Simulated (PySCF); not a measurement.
Species: 1-methylindole, C9H9N.
SMILES with atom numbers: `[CH3:1][n:2]1[cH:3][cH:4][c:5]2[cH:6][cH:7][cH:8][cH:9][c:10]12` (hydrogens: H11, H12, H13 on C1; H14 on C3; H15 on C4; H16 on C6; H17 on C7; H18 on C8; H19 on C9)

The same species was optimised twice, with GFN2-xTB and with PBE0-D3(BJ)/def2-SVP (PySCF), and the same property calculations (PySCF, gas phase) were run on both structures.

```
   coordinate  GFN2-xTB  PBE0-D3(BJ)/def2-SVP  change
    C4–C5 (Å)     1.422                 1.433  +0.011
    C6–C7 (Å)     1.376                 1.387  +0.011
    C8–C9 (Å)     1.378                 1.389  +0.011
    C7–C8 (Å)     1.398                 1.408  +0.010
    N2–C3 (Å)     1.367                 1.376  +0.009
    C5–C6 (Å)     1.395                 1.404  +0.009
    C3–C4 (Å)     1.361                 1.371  +0.010
   C9–C10 (Å)     1.390                 1.399  +0.009
   N2–C10 (Å)     1.367                 1.374  +0.007
   C5–C10 (Å)     1.418                 1.422  +0.004
    C1–N2 (Å)     1.434                 1.435  +0.001
C5–C10–C9 (°)     121.6                 122.2    +0.6
C6–C5–C10 (°)     119.4                 118.8    -0.6
N2–C10–C9 (°)     130.4                 129.9    -0.5
 C5–C6–C7 (°)     118.6                 119.1    +0.5
C1–N2–C10 (°)     125.5                 125.1    -0.4
 C4–C5–C6 (°)     134.2                 134.6    +0.4
C3–N2–C10 (°)     108.3                 108.6    +0.3
 N2–C3–C4 (°)     110.5                 110.3    -0.2
```

Rotational constants: A = 2699, B = 1320, C = 891.4 MHz (GFN2-xTB) against A = 2659, B = 1308, C = 881.5 MHz (PBE0-D3(BJ)/def2-SVP).

On the GFN2-xTB structure: HOMO (eV) -5.85 [PBE0/pcSseg-1]; LUMO (eV) -0.27 [PBE0/pcSseg-1]; dipole (D) 2.55 [PBE0/pcSseg-1]; GIAO shielding of C1 (ppm) 152.4 [PBE0/pcSseg-1]; GIAO shielding of N2 (ppm) 117.9 [PBE0/pcSseg-1]; GIAO shielding of C3 (ppm) 54.4 [PBE0/pcSseg-1]; GIAO shielding of C4 (ppm) 80.4 [PBE0/pcSseg-1]; GIAO shielding of C5 (ppm) 52.2 [PBE0/pcSseg-1]; GIAO shielding of C6 (ppm) 60.6 [PBE0/pcSseg-1]; GIAO shielding of C7 (ppm) 62.1 [PBE0/pcSseg-1]; GIAO shielding of C8 (ppm) 60.7 [PBE0/pcSseg-1].

Q: What do these properties become on the PBE0-D3(BJ)/def2-SVP structure?

A: 
```
                                    property          level  on GFN2-xTB  on PBE0-D3(BJ)/def2-SVP  change
                                   HOMO (eV)  PBE0/pcSseg-1        -5.85                    -5.86   -0.01
                                   LUMO (eV)  PBE0/pcSseg-1        -0.27                    -0.34   -0.07
                                  dipole (D)  PBE0/pcSseg-1         2.55                     2.53   -0.02
energy, GFN2-xTB geometry as zero (kcal/mol)  PBE0/pcSseg-1          0.0                     -0.3    -0.3
                  GIAO shielding of C1 (ppm)  PBE0/pcSseg-1        152.4                    151.0    -1.4
                  GIAO shielding of N2 (ppm)  PBE0/pcSseg-1        117.9                    114.5    -3.4
                  GIAO shielding of C3 (ppm)  PBE0/pcSseg-1         54.4                     51.7    -2.7
                  GIAO shielding of C4 (ppm)  PBE0/pcSseg-1         80.4                     78.2    -2.2
                  GIAO shielding of C5 (ppm)  PBE0/pcSseg-1         52.2                     50.8    -1.4
                  GIAO shielding of C6 (ppm)  PBE0/pcSseg-1         60.6                     57.8    -2.8
                  GIAO shielding of C7 (ppm)  PBE0/pcSseg-1         62.1                     59.4    -2.7
                  GIAO shielding of C8 (ppm)  PBE0/pcSseg-1         60.7                     57.7    -3.0
```

The heavy atoms differ by 0.014 Å rms after alignment. Among bonds between heavy atoms C3–C4, C4–C5, C6–C7, C7–C8 and C8–C9 change most and about equally (+0.010 to +0.011 Å). Changes are differences of the printed values. Neither structure is proved a minimum here.

Wall time of the runs with 19 atoms in the input: PBE0/pcSseg-1 NMR shielding (2 runs), 34 to 45 s each; PBE0-D3(BJ)/def2-SVP geometry optimisation, 99 s. They ran on one thread (processor not recorded). The times give a sense of scale, and aren't a controlled comparison.
